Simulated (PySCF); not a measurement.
## Orbital picture of AcN

LC-ωPBE at R = 2.019 Å; basis Ac ANO-RCC-VDZP, N ANO-RCC-VDZP; spin-free X2C with a Gaussian nucleus; PySCF 2.14. State: triplet, about 0.2 electrons in the 5f shell (Mulliken). Only the outer orbitals are listed, counted within each symmetry.

```json
{"spin": "α", "orbital": "16σ", "occ.": "1", "ε (eV)": "-26.75", "on Ac (%)": "70", "main shells (%)": "69 Ac p, 25 N s"}
{"spin": "α", "orbital": "9π", "occ.": "1", "ε (eV)": "-24.46", "on Ac (%)": "99", "main shells (%)": "99 Ac p"}
{"spin": "α", "orbital": "9π", "occ.": "1", "ε (eV)": "-24.46", "on Ac (%)": "99", "main shells (%)": "99 Ac p"}
{"spin": "α", "orbital": "17σ", "occ.": "1", "ε (eV)": "-19.02", "on Ac (%)": "34", "main shells (%)": "63 N s, 24 Ac p"}
{"spin": "α", "orbital": "18σ", "occ.": "1", "ε (eV)": "-9.45", "on Ac (%)": "27", "main shells (%)": "72 N p, 16 Ac d"}
{"spin": "α", "orbital": "10π", "occ.": "1", "ε (eV)": "-8.79", "on Ac (%)": "29", "main shells (%)": "71 N p, 22 Ac d"}
{"spin": "α", "orbital": "10π", "occ.": "1", "ε (eV)": "-8.79", "on Ac (%)": "29", "main shells (%)": "71 N p, 22 Ac d"}
{"spin": "α", "orbital": "19σ", "occ.": "1", "ε (eV)": "-5.92", "on Ac (%)": "101", "main shells (%)": "84 Ac s, 10 Ac p"}
{"spin": "α", "orbital": "11π", "occ.": "0", "ε (eV)": "0.31", "on Ac (%)": "99", "main shells (%)": "84 Ac p, 15 Ac d"}
{"spin": "α", "orbital": "11π", "occ.": "0", "ε (eV)": "0.31", "on Ac (%)": "99", "main shells (%)": "84 Ac p, 15 Ac d"}
{"spin": "α", "orbital": "5δ", "occ.": "0", "ε (eV)": "0.92", "on Ac (%)": "100", "main shells (%)": "99 Ac d"}
{"spin": "β", "orbital": "16σ", "occ.": "1", "ε (eV)": "-25.92", "on Ac (%)": "76", "main shells (%)": "75 Ac p, 22 N s"}
{"spin": "β", "orbital": "9π", "occ.": "1", "ε (eV)": "-24.23", "on Ac (%)": "99", "main shells (%)": "99 Ac p"}
{"spin": "β", "orbital": "9π", "occ.": "1", "ε (eV)": "-24.23", "on Ac (%)": "99", "main shells (%)": "99 Ac p"}
{"spin": "β", "orbital": "17σ", "occ.": "1", "ε (eV)": "-17.40", "on Ac (%)": "35", "main shells (%)": "65 N s, 23 Ac p"}
{"spin": "β", "orbital": "10π", "occ.": "1", "ε (eV)": "-8.29", "on Ac (%)": "32", "main shells (%)": "68 N p, 25 Ac d"}
{"spin": "β", "orbital": "10π", "occ.": "1", "ε (eV)": "-8.29", "on Ac (%)": "32", "main shells (%)": "68 N p, 25 Ac d"}
{"spin": "β", "orbital": "18σ", "occ.": "0", "ε (eV)": "-0.60", "on Ac (%)": "97", "main shells (%)": "79 Ac s, 17 Ac p"}
{"spin": "β", "orbital": "19σ", "occ.": "0", "ε (eV)": "0.21", "on Ac (%)": "71", "main shells (%)": "36 Ac d, 28 N p, 28 Ac p"}
{"spin": "β", "orbital": "11π", "occ.": "0", "ε (eV)": "1.14", "on Ac (%)": "99", "main shells (%)": "84 Ac p, 15 Ac d"}
```

Question: Which are the highest filled and the lowest empty level, where do they sit, and how wide is the gap?

Answer: Highest filled α 19σ at -5.92 eV (in %: 84 Ac s, 10 Ac p); lowest empty β 18σ at -0.60 eV (in %: 79 Ac s, 17 Ac p); the gap at LC-ωPBE is 5.32 eV.

```
bond order (Mayer)                              : 2.37
⟨S²⟩                                            : 2.008
charge on Ac (Mulliken, basis-dependent)        : 0.42
charge on Ac (Löwdin, basis-dependent)          : 0.16
dipole moment (positive dipole means Ac(−)N(+)) : -5.45 D
```

Shares are Mulliken populations and can fall outside 0 to 100 %.

These are scalar-relativistic numbers at best; spin–orbit coupling would shift them, the dissociation energy most. With d or f electrons several states lie close, and the lowest PBE0 determinant need not be the measured ground state.
